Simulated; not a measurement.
**Ligand exchange: C4H9Br + Sn(CH3)(NH2) → C4H11N + Sn(CH3)Br**

Gas-phase species: C4H9Br (1-bromobutane) `CCCCBr`, singlet; Sn(CH3)(NH2), singlet; C4H11N (butylamine) `CCCCN`, singlet; Sn(CH3)Br, singlet. The partners trade Br for NH2: C–Br and Sn–NH2 bonds give way to C–NH2 and Sn–Br.

Shapes, held fixed at every level: PBE0-D4/def2-TZVP. Flexible molecules stand in one conformer, not always the lowest. Programs: an electronic-structure code. Electronic energies: no zero-point or thermal term.

| level | kind | ΔE (kJ/mol) | less CCSD(T)/def2-TZVPP |
| --- | --- | --- | --- |
| HF/def2-TZVPP | Hartree–Fock | -99.9 | -28.8 |
| B3LYP-D4/def2-TZVPP | global hybrid | -81.2 | -10.1 |
| PBE0-D4/def2-TZVPP | global hybrid | -85.1 | -14.0 |
| wB97M-V/def2-TZVPP | range-separated hybrid | -80.2 | -9.1 |
| B2PLYP/def2-TZVPP | double hybrid | -75.9 | -4.8 |
| CCSD/def2-TZVPP | coupled cluster or CI | -76.0 | -4.9 |
| CCSD(T)/def2-TZVPP | coupled cluster or CI | -71.1 | 0.0 |

The highest level, CCSD(T)/def2-TZVPP, gives ΔE = -71.1 kJ/mol; the levels span -99.9 to -71.1. The column of differences is taken from that level and isn't an error. No measured value is set beside it here. For atoms past krypton def2 sets carry core potentials with scalar relativity. Relativity is left out for Br. Outer-core shells of Br, Sn are correlated, in sets that cover them unevenly. CCSD(T)/def2-TZVPP lies outside the range of the other correlated levels here, so it shouldn't be taken on trust.

Timing: 23 timed runs behind this (inputs of 6 to 16 atoms) took 1.6 s to 2.9 min of wall time each (median 6.5 s), on 2 to 4 threads of AMD EPYC 7R13 or Intel Xeon 6975P-C (where recorded), plus one NVIDIA H100 GPU for 6 of the runs. Some hosts and some GPUs were shared, and the program was a development build.
